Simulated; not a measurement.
Basis-set series for `C[NH][Ti]([F])([F])[NH]C`. The species carries charge 0 and has multiplicity 1. Geometry: relaxed with PBE0-D4/def2-TZVP. It is one conformer, not always the lowest.

```csv
functional,basis,functions,energy (Eh),HOMO (eV),LUMO (eV)
PBE0-D4,def2-TZVPP,362,-1239.45043,-7.06,-1.41
PBE0-D4,def2-QZVPP,675,-1239.48825,-7.08,-1.42
ωB97M-V,def2-TZVPP,362,-1239.85595,-9.39,0.78
ωB97M-V,def2-QZVPP,675,-1239.89152,-9.40,0.47
```

**Question.** Give the rows for def2-SVP. (Estimate.)

**Answer.** The calculation gave: 
| functional | basis | functions | energy (Eh) | HOMO (eV) | LUMO (eV) |
| --- | --- | --- | --- | --- | --- |
| PBE0-D4 | def2-SVP | 155 | -1238.87262 | -6.89 | -1.31 |
| ωB97M-V | def2-SVP | 155 | -1239.26311 | -9.21 | 0.86 |

Positive LUMOs are unbound and depend on the basis. Scalar relativity is left out up to krypton.

Program: an electronic-structure code.

Wall times of runs on this molecule (15 atoms): PBE0-D4/def2-SVP single point, 1.7 s; PBE0-D4/def2-TZVP vibrational analysis, 1.9 min. They ran on one NVIDIA H100 GPU, with 2 threads (processor not recorded). Some GPUs were shared, and the program was a development build.
